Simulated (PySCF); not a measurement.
[C4H3F3S]-: g tensor and hyperfine couplings

Compound: C4H3F3S (charge -1 and doublet state).
Cartesian coordinates in Å at the GFN2-xTB level; atoms count from 1:
```
atom  x, y, z in Å
F1     0.7108   -1.1760    1.9952
C2     0.8668   -1.3129    0.6627
F3     1.1942   -2.5970    0.3731
C4     0.7405   -0.3025   -0.2175
F5     1.0945   -0.5727   -1.5141
C6     0.0643    1.0112   -0.0028
C7    -1.2980    0.8140   -0.5806
S8    -2.6274    0.4223    0.3607
H9     0.0034    1.2201    1.0651
H10    0.6221    1.8070   -0.5134
H11   -1.3656    0.6891   -1.6543
```

The hyperfine couplings belong to this conformer and change with its torsions.

Identity: `FC(F)=C(F)C[CH][S-]` [radical] (charge -1).

Theory: UKS B3LYP, pcH-1 on C F H S, non-relativistic, mean-field spin-orbit, GIAO (PySCF). Whether the extra electron is bound in the gas phase wasn't checked; a finite basis holds it in any case. A GFN2-xTB geometry isn't a minimum of the functional, and hyperfine couplings can be far from their values at a DFT geometry, by a factor of two or more for some ions and for spin on atoms past the first row. The frame is twisted about the C2–C4 bond at this geometry (dihedral F3–C2–C4–F5 = -6°); couplings at other torsion angles weren't computed. The SCF solution wasn't tested for stability.

* g1, g2, g3: 2.00201, 2.00962, 2.01539
* g_iso: 2.00901
* Form of g: rhombic: the two nearest values differ by 43 % of g3 − g1
* ⟨S²⟩: 0.7546 (exact 0.7500)
* α and β electrons: 36, 35
* HOMO–LUMO gap, α and β orbitals: 3.30, 3.89 eV
* Total energy: -851.92833 Eh

Isotropic coupling and dipolar principal values T1 to T3, in G; ρ(0) is the spin density at the nucleus (MHz turned into gauss with g_iso; 10 G = 1 mT):

```
atom  isotope  a_iso  of which spin–orbit     T1     T2    T3  Mulliken spin population  ρ(0) (bohr⁻³)
  F1      19F    9.5                  0.0  -10.2   -7.7  18.0                      0.00         0.0064
  C2      13C    4.7                  0.0   -3.9   -3.6   7.5                      0.10         0.0118
  F3      19F   17.9                  0.0  -10.6   -8.6  19.2                      0.01         0.0120
  C4      13C   11.1                  0.0   -3.1   -1.0   4.1                      0.03         0.0278
  F5      19F   22.7                  0.0   -5.3   -2.5   7.7                      0.00         0.0151
  C6      13C   -7.0                  0.0   -0.4   -0.2   0.6                     -0.05        -0.0176
  C7      13C   26.4                  0.1  -18.3  -17.7  35.9                      0.57         0.0657
  S8      33S    1.5                  0.1  -12.0  -10.6  22.7                      0.35         0.0116
  H9       1H    5.0                  0.0   -1.2   -0.8   2.0                      0.01         0.0031
 H10       1H   12.3                  0.0   -1.4   -1.0   2.3                      0.01         0.0077
 H11       1H  -13.1                  0.0   -8.5   -0.1   8.6                     -0.03        -0.0083
```

The largest Mulliken spin populations are on C7 (+0.57), S8 (+0.35) and C2 (+0.10). The angles at C7 add up to 358.4°, so it is nearly planar; its axial dipolar tensor and the negative coupling of its proton fit spin in a p orbital normal to that plane.

C7, the radical centre as drawn in `FC(F)=C(F)C[CH][S-]`, holds a spin population of +0.57 out of 1.

Axes: g3 points within 6° of the C7–S8 bond.

Under fast tumbling the dipolar parts average out, and these isotropic splittings remain: 1 × 19F (F5, I = 1/2, 2 lines) with 2.27 mT, 1 × 19F (F3, I = 1/2, 2 lines) with 1.79 mT, 1 × 1H (H11, I = 1/2, 2 lines) with 1.31 mT, 1 × 19F (F1, I = 1/2, 2 lines) with 0.95 mT and 2 × 1H (H9/H10, I = 1/2, 3 lines) with 0.86 mT.

Class means assume fast exchange of nuclei equivalent by connectivity; if that motion is slow, each nucleus keeps its own coupling. The 1H value of +24.3 MHz is a mean of couplings from 13.9 to 34.6 MHz in this one geometry, not an average over conformers.

The 13C coupling of C7 (74.2 MHz) shows only in satellite lines or after enrichment, since that isotope makes up about 1.07 % of natural carbon.

β density exceeds α density at some nuclei, such as C6 (-0.0176) and H11 (-0.0083), spin density in bohr⁻³. In a single determinant that takes different orbitals for the two spins, that is spin polarisation.

Cost: the PySCF run behind this (11 atoms in its input) took 65 s of wall time on one thread of Arm Neoverse V2, with a peak memory of 0.92 GiB. The host was shared, so the time is rough.
